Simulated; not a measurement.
Results of a calculation; reference values are marked as such.
Polarisability of the californium ion Cf2+, [Rn] 5f10, at imaginary frequency. Code: a radial shooting solver on a logarithmic mesh with Libxc functionals. Model: non-relativistic Kohn-Sham, LDA (Slater exchange, VWN5 correlation), spin-unpolarised, spherical densities, point nucleus; relativity is left out, which matters for an element this heavy. Response by self-consistent Sternheimer equations with the Hartree and adiabatic LDA kernel.

| w (hartree) | alpha1(iw) (bohr^3) |
|---|---|
| 0.00266 | 9.462 |
| 0.0143 | 9.459 |
| 0.0360 | 9.446 |
| 0.0697 | 9.404 |
| 0.118 | 9.298 |
| 0.186 | 9.074 |
| 0.280 | 8.656 |
| 0.413 | 7.953 |
| 0.605 | 6.891 |
| 0.892 | 5.481 |
| 1.35 | 3.893 |
| 2.12 | 2.413 |
| 3.59 | 1.258 |
| 6.94 | 0.4923 |
| 17.5 | 0.1129 |

Static values: alpha1 = 9.462 bohr^3 (1.402 angstrom^3; uncoupled 19.94). C6 = 75.51, triple-dipole C9 = 497.1 atomic units. One-pole (London) frequency 4 C6 / (3 alpha1^2) = 1.125 hartree, against 0.922 for minus the highest occupied eigenvalue. The dipole shielding factor is 0.980, as the force sum rule N/Z = 0.980 demands.

Timing: the calculation behind this took 2 s (wall time) on one thread (processor not recorded).
